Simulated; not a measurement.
Kinetic energies: the exact non-interacting value of the Kohn-Sham orbitals and orbital-free approximations, in hartree. Species: Cr [Ar] 3d5 4s1; Rg [Rn] 5f14 6d10 7s1; K+ [Ar]; Cn [Rn] 5f14 6d10 7s2; Ar [Ar]. Method: non-relativistic Kohn-Sham, PBE, spin-polarised, spherical densities, point nucleus; computed with a radial shooting solver on a logarithmic mesh with Libxc functionals. Every spin shell is full or empty, so the densities are truly spherical. Functionals are evaluated on that one density, not self-consistently.

functional	Cr	Rg	K+	Cn	Ar
exact	1043.36	40074.9	598.913	40936.4	526.733
Thomas-Fermi	973.42	38415	557.09	39245	489.61
von Weizsacker	557.37	12700	344.62	12934	307.82
TF + vW/9	1035.4	39826	595.38	40682	523.81
LC94	1043.2	40092	599.71	40953	527.59
APBEK	1044.3	40097	600.43	40958	528.24
revAPBEK	1047.2	40143	602.36	41005	529.99
Perdew 92	1035.5	39829	595.45	40685	523.88
Thakkar	1039.4	39731	598.07	40583	526.24
Pearson	1029.2	39778	590.52	40634	519.26
LKT	1313.1	45717	769.82	46680	680.11
PG1	1258.7	44459	736.47	45399	650.37
DePristo-Kress	1042.5	39996	599.31	40855	527.20
Ernzerhof	1040.2	39896	598.67	40754	526.78

Time and hardware: 5 timed runs behind this took 0.19 to 0.53 s of wall time each (median 0.25 s), on one thread (processor not recorded).
